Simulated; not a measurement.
`CB(O)[SiH3]` and `COB(C)O` differ in one atom or group.

PBE0-D4/def2-TZVP geometries, multiplicity 1. Each molecule was computed in one conformer, which needn't be the lowest.

```json
{"property": "LUMO energy (B3LYP/def2-TZVPP) / eV", "`CB(O)[SiH3]`": "-0.91"}
{"property": "HOMO energy (PBE0/def2-TZVPP) / eV", "`CB(O)[SiH3]`": "-7.66"}
{"property": "size of the dipole moment (B3LYP/def2-TZVPP) / D", "`CB(O)[SiH3]`": "0.51"}
{"property": "zero-point energy (PBE0-D4/def2-TZVP) / kJ/mol", "`CB(O)[SiH3]`": "210.3"}
{"property": "LUMO energy (PBE/def2-TZVPP) / eV", "`CB(O)[SiH3]`": "-1.67"}
{"property": "HOMO energy (ωB97M-V/def2-TZVPP) / eV", "`CB(O)[SiH3]`": "-9.82"}
```

(1) Give the same properties after the change, and the shifts. (An estimate is asked.)

Results:

(1) The calculation gave: 
| property | `COB(C)O` | shift |
| --- | --- | --- |
| LUMO energy (B3LYP/def2-TZVPP) / eV | 0.56 | 1.47 |
| HOMO energy (PBE0/def2-TZVPP) / eV | -8.44 | -0.78 |
| size of the dipole moment (B3LYP/def2-TZVPP) / D | 1.70 | 1.19 |
| zero-point energy (PBE0-D4/def2-TZVP) / kJ/mol | 259.9 | 49.6 |
| LUMO energy (PBE/def2-TZVPP) / eV | 0.12 | 1.79 |
| HOMO energy (ωB97M-V/def2-TZVPP) / eV | -10.86 | -1.04 |

With PBE0 the HOMO falls by 0.78 eV and the LUMO rises by 1.62 eV, so the gap widens by about 2.40 eV. PBE moves the HOMO by -0.45 eV and ωB97M-V by -1.04 eV. The zero-point energy changes by 49.6 kJ/mol with +3 modes. Dipoles are sizes alone; their direction can turn.

B3LYP here is the variant with VWN-RPA as its local correlation; programs differ in this.

Positive LUMOs are unbound, so they and the gaps depend on the basis.

Wall times of runs on species here (11 to 12 atoms): PBE0-D4/def2-TZVPP single point (2 runs), 2.2 to 3.8 s each; B97M-V/def2-TZVPP single point (2 runs), 8 to 11 s each; wB97M-V/def2-TZVPP single point (2 runs), 9 to 16 s each; PBE0-D4/def2-TZVP relaxation (2 runs), 63 to 71 s each; PBE0-D4/def2-TZVP vibrational analysis (2 runs), 2.1 to 3.1 min each. They ran on 2 to 4 threads of Intel Xeon Platinum 8259CL (where recorded). Some hosts were shared, and the program was a development build.
